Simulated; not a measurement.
Gas-phase electronic energies from the program, PBE0-D4/def2-TZVP geometries. CBS: MP2 limit from def2 TZ/QZ plus the TZ coupled-cluster correction, frozen cores. This one scheme is used for every species. One conformer a species, not always the lowest.

Consider the cleavage of the Si–Si bond: `O[SiH](O)[SiH2]Cl` + `CN[SiH2]F` → `CN([SiH2]F)[SiH](O)O` + `[SiH3]Cl`.

`O[SiH](O)[SiH2]Cl`:

Z-matrix (Å, degrees):
```
Si
O 1 1.643
Si 1 2.348 2 104.3
O 1 1.642 2 114.0 3 117.9
H 1 1.484 2 110.8 3 -124.8
H 2 0.959 1 118.3 3 178.8
Cl 3 2.078 1 104.5 2 89.2
H 3 1.485 1 113.1 2 -154.8
H 3 1.483 1 115.0 2 -28.6
H 4 0.961 1 116.5 2 -75.5
```

`CN[SiH2]F`:

Z-matrix (Å, degrees):
```
C
N 1 1.449
H 1 1.096 2 112.9
H 1 1.094 2 111.2 3 122.0
H 1 1.092 2 109.4 3 -119.7
Si 2 1.693 1 125.5 3 98.3
H 2 1.007 1 113.9 3 -65.7
F 6 1.606 2 114.8 1 -76.1
H 6 1.481 2 108.5 1 41.1
H 6 1.480 2 108.0 1 165.7
```

`CN([SiH2]F)[SiH](O)O`:

```xyz
15

C     0.206    1.152    1.403
N     0.205    0.198    0.293
Si    1.660   -0.455   -0.316
F     1.693   -2.051   -0.097
Si   -1.325   -0.310   -0.329
O    -1.028   -1.574   -1.329
O    -2.121    0.828   -1.185
H    -0.551    0.885    2.147
H     1.174    1.160    1.907
H    -0.004    2.170    1.062
H     2.787    0.131    0.446
H     1.818   -0.280   -1.777
H    -2.221   -0.611    0.807
H    -0.524   -2.316   -0.989
H    -1.768    1.072   -2.042
```

`[SiH3]Cl`:

Cartesian coordinates in Å:
```
Si 0.056 0.068 0.093
Cl -0.845 -1.022 -1.396
H 0.153 -0.779 1.304
H -0.771 1.266 0.366
H 1.406 0.467 -0.367
```

| species | CCSD/def2-TZVPP energy (Eh) |
| --- | --- |
| `O[SiH](O)[SiH2]Cl` | -1191.22202 |
| `CN[SiH2]F` | -485.16865 |
| `CN([SiH2]F)[SiH](O)O` | -925.81791 |
| `[SiH3]Cl` | -750.60681 |

Work out ΔE.

ΔE = (-925.81791) + (-750.60681) − (-1191.22202) − (-485.16865) = -0.03405 Eh = -89.4 kJ/mol. CCSD(T)/CBS gives -85.8 kJ/mol.

Largest T1 diagnostic among the species: 0.012.

From PBE to PBE0 (25 % exact exchange), in def2-TZVPP and without D4, ΔE moves by −9.1 kJ/mol. The D4 term adds −6.9 kJ/mol with B3LYP and −3.8 kJ/mol with PBE0; it sums over pairs of atoms, weighted by their polarisabilities, and B3LYP, whose exchange is more repulsive, gets the larger term.

B3LYP here is the variant with VWN-RPA as its local correlation; programs differ in this.

Wall times of runs on species here (5 to 15 atoms): PBE0-D4/def2-TZVPP single point (4 runs), 1.1 to 15 s each on 2 to 4 threads, plus one NVIDIA H100 GPU for one of the runs; CCSD(T)/def2-TZVPP single point (4 runs), 2.6 s to 3.2 min each on 2 to 4 threads, plus one NVIDIA H100 GPU for 2 of the runs; PBE0-D4/def2-TZVP relaxation (4 runs), 5.5 to 44 s each on 2 to 4 threads, plus one NVIDIA H100 GPU for one of the runs; PBE0-D4/def2-TZVP vibrational analysis (2 runs), 13 s to 3.2 min each on 2 threads. They ran on AMD EPYC 7R13 or Arm Neoverse V1 (where recorded). Some hosts and some GPUs were shared with other jobs. The program was a development build.
